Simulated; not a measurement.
The aim was a calculation of Cl$_{4}$Te (SMILES Cl[Te](Cl)(Cl)Cl), singlet, geometry from GFN2-xTB with B3LYP/STO-3G (all electrons, no relativity).

The program was given this input:
Input:
```yaml
crystal:
  periodic: [false, false, false]
  atoms:
    - {symbol: Te, position: [-0.00534842, 0.01223355, 0.48327654]}
    - {symbol: Cl, position_ang: [1.16596908, -1.49075955, -0.82644836]}
    - {symbol: Cl, position_ang: [1.90421897, 1.50336856, 0.12041395]}
    - {symbol: Cl, position_ang: [-1.14657041, 1.44638856, -0.92639152]}
    - {symbol: Cl, position_ang: [-1.90725777, -1.49641785, 0.15416827]}
basis:
  gaussian:
    orbitals: STO-3G
hamiltonian:
  xc: b3lyp
```

Output, abridged:

```
Error: invalid value for `crystal.atoms`: an atom of a molecule in open space has symbol and position_ang alone
```

### Question
Diagnose this run.

### Answer
position was typed without its unit. The program stops before any SCF cycle: `Error: invalid value for 'crystal.atoms': an atom of a molecule in open space has symbol and position_ang alone`. Mend: position_ang.
```diff
   atoms:
-    - {symbol: Te, position: [-0.00534842, 0.01223355, 0.48327654]}
+    - {symbol: Te, position_ang: [-0.00534842, 0.01223355, 0.48327654]}
```
The mended run converges to -8369.98578 Eh.
